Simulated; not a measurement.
Results of a calculation; reference values are marked as such.
Species: Rg I. Configuration: [Rn] 5f14 6d10 7s1 (a chosen configuration; the ground configuration is not known).

Code: a radial shooting solver on a logarithmic mesh with Libxc functionals. Model: Dirac Kohn-Sham, PBE, spin-unpolarised, spherical densities, point nucleus.

Energy parts (eV):
part                       energy
total                 -1261153.57
kinetic                1824330.80
electron-nucleus      -3517258.50
Hartree                 450638.85
exchange-correlation    -18864.72

Orbitals (lengths in bohr, moments of r in powers of bohr; <r^-3> diverges for s and p1/2; r(90%) holds 90 % of the orbital's charge):
| orbital | occ. | eigenvalue (eV) | r(90%) | <r^-3> |
|---|---|---|---|---|
| 1s1/2 | 2 | -188161.9 | 0.0189 | - |
| 2s1/2 | 2 | -38063.13 | 0.0658 | - |
| 2p1/2 | 2 | -36842.56 | 0.0558 | - |
| 2p3/2 | 4 | -26486.28 | 0.0735 | 71530 |
| 3s1/2 | 2 | -10155.11 | 0.161 | - |
| 3p1/2 | 2 | -9617.302 | 0.154 | - |
| 3p3/2 | 4 | -7117.387 | 0.186 | 19350 |
| 3d3/2 | 4 | -6364.722 | 0.165 | 3504 |
| 3d5/2 | 6 | -5935.541 | 0.173 | 2350 |
| 4s1/2 | 2 | -2877.308 | 0.333 | - |
| 4p1/2 | 2 | -2625.978 | 0.332 | - |
| 4p3/2 | 4 | -1916.713 | 0.392 | 5649 |
| 4d3/2 | 4 | -1551.929 | 0.388 | 998.7 |
| 4d5/2 | 6 | -1437.065 | 0.404 | 645.7 |
| 4f5/2 | 6 | -958.0367 | 0.387 | 175.1 |
| 4f7/2 | 8 | -924.3922 | 0.394 | 158.8 |
| 5s1/2 | 2 | -733.4023 | 0.648 | - |
| 5p1/2 | 2 | -624.1638 | 0.666 | - |
| 5p3/2 | 4 | -423.0561 | 0.786 | 1593 |
| 5d3/2 | 4 | -271.3978 | 0.849 | 253.3 |
| 5d5/2 | 6 | -242.9815 | 0.886 | 160.2 |
| 5f5/2 | 6 | -65.3689 | 1.09 | 31.39 |
| 5f7/2 | 8 | -59.5535 | 1.12 | 27.90 |
| 6s1/2 | 2 | -126.2663 | 1.34 | - |
| 6p1/2 | 2 | -88.2853 | 1.45 | - |
| 6p3/2 | 4 | -48.0876 | 1.82 | 293.2 |
| 6d3/2 | 4 | -8.1347 | 2.71 | 25.93 |
| 6d5/2 | 6 | -5.4171 | 3.04 | 14.45 |
| 7s1/2 | 1 | -8.5536 | 3.78 | - |
| 7p1/2 | 0 | -2.3647 | 5.56 | - |

The highest occupied level is 6d5/2 at -5.417 eV. The density falls to 0.001 e/bohr^3 at r = 4.37 bohr. Summed over all electrons, <r^2> = 78.82 bohr^2, which gives a Langevin (diamagnetic) susceptibility term of -62.4 x 10^-6 cm^3/mol.

Time and hardware: the calculation behind this took 0.29 s on one thread (processor not recorded).
